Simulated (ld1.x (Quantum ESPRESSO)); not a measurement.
## Scattering properties, PAW potential for titanium

```json
{"Element": "titanium", "Generator": "ld1.x (Quantum ESPRESSO) 7.5", "Type": "PAW", "Functional": "PBE", "Relativity": "scalar-relativistic", "Frozen core": "[Ar]", "Valence charge": "4", "Reference configuration": "3d2 4s2 4p0", "Partial waves": "4s (bound): rcut 2.60, rcutus 3.25 bohr; 4s channel at 0.7 Ry: rcut 2.60, rcutus 3.25 bohr; 4p (bound, empty): rcut 4.10, rcutus 4.45 bohr; 4p channel at 0.08 Ry: rcut 4.10, rcutus 4.45 bohr; 3d (bound): rcut 1.75, rcutus 1.90 bohr; 3d channel at 1.6 Ry: rcut 1.75, rcutus 1.90 bohr", "Local potential": "all-electron potential smoothed inside 2.40 bohr (lloc = -1)", "Core correction": "Bessel-smoothed model core inside 1.85 bohr", "Augmentation charge": "BESSEL, radius 1.90 bohr"}
```

The phase is arctan(r·u′/u) with u = r·R(r), unwrapped; energies in Ry, scanned from -2 to 5 Ry. A pole is an energy at which the radial function vanishes at the test radius. The pseudo phase is shifted by a multiple of π to meet the all-electron one at the reference energy, and phase errors are pseudo minus all-electron; the curves can meet again beyond the range given. Levels narrower than the energy grid can be missing from the lists of poles.

```tsv
channel	radius (bohr)	reference energy (Ry)	poles, all-electron	poles, pseudo	unbroken range about the reference energy with phases within 0.05 rad	phase error 1 Ry above the reference energy (rad)
s	4.84	-0.33	-0.14, 1.86	-0.14, 1.80, 2.24	below 2.0	+0.000
p	4.84	-0.11	0.26, 2.33	0.26, 1.88, 4.11	below 0.9	-0.036
d	4.84	-0.31	-0.29, 1.00, 3.16	-0.29, 1.00, 3.16	below 4.4	+0.000
```

Phases in the s channel:

```csv
E (Ry),all-electron,pseudo
-2.00,1.412,1.412
-1.76,1.399,1.399
-1.52,1.382,1.382
-1.28,1.358,1.358
-1.04,1.320,1.320
-0.80,1.248,1.248
-0.56,1.002,1.002
-0.32,-1.131,-1.131
-0.08,-1.621,-1.621
0.16,-1.767,-1.767
0.40,-1.944,-1.944
0.64,-2.495,-2.495
0.88,-4.014,-4.014
1.12,-4.456,-4.457
1.36,-4.592,-4.594
1.60,-4.662,-4.666
1.84,-4.710,-4.721
2.08,-4.749,-4.886
2.32,-4.789,-7.885
2.56,-4.840,-7.940
2.80,-4.920,-7.999
3.04,-5.115,-8.101
3.28,-6.116,-8.392
3.52,-7.407,-9.884
3.76,-7.643,-10.653
4.00,-7.730,-10.816
4.24,-7.776,-10.886
4.48,-7.807,-10.927
4.72,-7.830,-10.955
4.96,-7.850,-10.977
```

The calculation behind this took 1.8 s of wall time on one thread (processor not recorded).
